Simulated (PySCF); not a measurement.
Calculated NMR data

One conformer, in vacuum, non-relativistic, averaged over atoms made equivalent by symmetry, fast rotation or ring inversion. Geometry from GFN2-xTB; NMR shieldings at PBE0/pcSseg-1/GIAO; PySCF 2.14.0 with density-fitted response routines.

Shifts are taken against calculated references (same method and geometry level): TMS for ¹H, ¹³C. Where no couplings were computed, multiplicities follow the n + 1 count of equivalent neighbours, and m marks all less simple cases (inequivalent or close neighbours, rings, F or P nearby). Shifts are as computed. Against solution values, carbons near 30 ppm lie about +3 ppm off and those near 130 ppm about +5 ppm. Of 1211 compounds with measured shifts, 218 miss one by over three times the rms of a fit or turn the order of signals round; such compounds aren't used in these exercises.

**1.** SMILES C=N[SiH2]C1CC1, C₄H₉NSi. ¹H NMR (600 MHz, computed): δ 8.76 (m, 1H), 8.67 (m, 1H), 4.83 (d, 2H), 0.70 (m, 2H), 0.19 (m, 2H), 0.08 (m, 1H). ¹³C{¹H} NMR (computed): δ 170.1 (CH2), 3.6 (CH2), -4.3 (CH).

**2.** `COCc1ccncc1`, C₇H₉NO. ¹H NMR (600 MHz, computed): δ 8.93 (d, 2H), 7.39 (d, 2H), 4.68 (s, 2H), 3.75 (s, 3H). ¹³C{¹H} NMR (computed): δ 155.4 (CH), 153.8 (C), 124.2 (CH), 77.0 (CH2), 61.2 (CH3).

**3.** `C1(C)=C(C)CCO1`, C₆H₁₀O. ¹H NMR (600 MHz, computed): δ 4.41 (m, 2H), 2.70 (m, 2H), 1.77 (s, 3H), 1.77 (s, 3H). ¹³C{¹H} NMR (computed): δ 156.4 (C), 105.7 (C), 68.9 (CH2), 40.6 (CH2), 14.4 (CH3), 13.1 (CH3).

Cost: 3 timed runs behind this (PBE0/pcSseg-1 NMR shielding; inputs of 15 to 18 atoms) took 15 to 40 s of wall time each, on one thread (processor not recorded).
